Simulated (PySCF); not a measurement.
Match the calculated data to a structure.

All candidates are CH12Si4.

| technique | computed result |
| --- | --- |
| Rotational structure | rotational constants A, B, C: 1.419, 1.410, 1.052 GHz [PBE0-D3(BJ)/def2-SVP] |
| Dipole | 1.03 D [PBE0/def2-SVPD] |
| Valence photoelectron | vertical ionisation energy: 9.37 eV [ΔSCF PBE0/def2-SVPD] |
| 13C NMR | chemical shifts (computed TMS as zero) by class: -7.8 (1 C) ppm [GIAO PBE0/pcSseg-1] |
| XPS | Si2p3/2 105.8, Si2p3/2 106.3 (×3), C1s 290.2, Si1s 1845.4, Si1s 1846.0 (×3) eV [ΔSCF SCAN, pcX-2 on the ionised atom, pcseg-1 elsewhere, spin-free X2C, 2p3/2 from a spin–orbit splitting computed afterwards within the 2p shell] |
| UV, first state | lowest singlet excitation: 6.21 eV (200 nm, f = 0.017) [TDDFT PBE0/def2-SVPD] |

Gas-phase values; electronic properties from PySCF, density fitting. Levels stand in brackets. Geometry: PBE0-D3(BJ)/def2-SVP; no solvent, vibrations or thermal averaging. NMR classes are plain means over equivalent atoms (diastereotopic ones count apart unless rotation or inversion swaps them), as if these changed places fast.

Problem. Which candidate is it?
A. `C[Si@H]([SiH3])[SiH2][SiH3]`
B. `[SiH3]C[SiH2][SiH2][SiH3]`
C. `C[Si]([SiH3])([SiH3])[SiH3]`
D. `C[SiH2][SiH2][SiH2][SiH3]`

Solution. C. It is `C[Si]([SiH3])([SiH3])[SiH3]`. Numbering: `[CH3:1][Si:2]([SiH3:3])([SiH3:4])[SiH3:5]`. Its formula, CH12Si4, gives 0 degrees of unsaturation, so no ring and no π bond. The one carbon: Si-methyl carbon [C1] (-7.8 ppm). The core levels belong to: Si2p3/2 105.8 eV, four-coordinate silicon [Si2]; Si2p3/2 106.3 eV, SiH3 silicon [Si3/Si4/Si5]; C1s 290.2 eV, Si-methyl carbon [C1]; Si1s 1845.4 eV, four-coordinate silicon [Si2]; Si1s 1846.0 eV, SiH3 silicon [Si3/Si4/Si5]. The optimised geometry has point group C3v and is an oblate symmetric top (the spread among constants that symmetry makes equal is optimisation noise).

The others, at the same levels:
- `[SiH3]C[SiH2][SiH2][SiH3]` fails: its computed 13C shifts are -15.6 (1 C) ppm and core binding energies are Si2p3/2 106.1, Si2p3/2 106.3, Si2p3/2 106.3, Si2p3/2 106.7, C1s 289.9, Si1s 1845.7, Si1s 1846.0, Si1s 1846.1, Si1s 1846.4 eV.
- `C[Si@H]([SiH3])[SiH2][SiH3]` fails: its computed core binding energies are Si2p3/2 106.0, Si2p3/2 106.0, Si2p3/2 106.3, Si2p3/2 106.4, C1s 290.2, Si1s 1845.7, Si1s 1845.7, Si1s 1846.0, Si1s 1846.1 eV and vertical ionisation energy is 9.08 eV (against 9.37 eV).
- `C[SiH2][SiH2][SiH2][SiH3]` fails: its computed core binding energies are Si2p3/2 106.0, Si2p3/2 106.1, Si2p3/2 106.2, Si2p3/2 106.5, C1s 290.2, Si1s 1845.7, Si1s 1845.8, Si1s 1845.9, Si1s 1846.2 eV and dipole moment is 0.70 D (against 1.03 D).

Each candidate is one conformer, not necessarily the lowest. Dipoles, sizes and rotational constants follow the conformer. The torsions of the flexible species, by atom-mapped SMILES:
- `[SiH3:1][CH2:2][SiH2:3][SiH2:4][SiH3:5]`: Si1–C2–Si3–Si4 -52°, C2–Si3–Si4–Si5 85°
- `[CH3:1][Si@H:2]([SiH3:3])[SiH2:4][SiH3:5]`: C1–Si2–Si4–Si5 -59°
- `[CH3:1][SiH2:2][SiH2:3][SiH2:4][SiH3:5]`: C1–Si2–Si3–Si4 73°, Si2–Si3–Si4–Si5 -58°

Timing: 10 timed runs behind this (inputs of 17 atoms) needed 61 s to 10 min of wall time each (median 3.7 min), on one thread of Intel Xeon at 2.5 GHz. Among them: PBE0/pcSseg-1 NMR shielding (2 runs), 61 to 92 s each; PBE0-D3(BJ)/def2-SVP geometry optimisation, 2.9 min; TDDFT PBE0/def2-SVPD (3 runs), 5.5 to 10 min each. Each time covers all that its run computed. The hosts were shared with other jobs, which can slow a run.
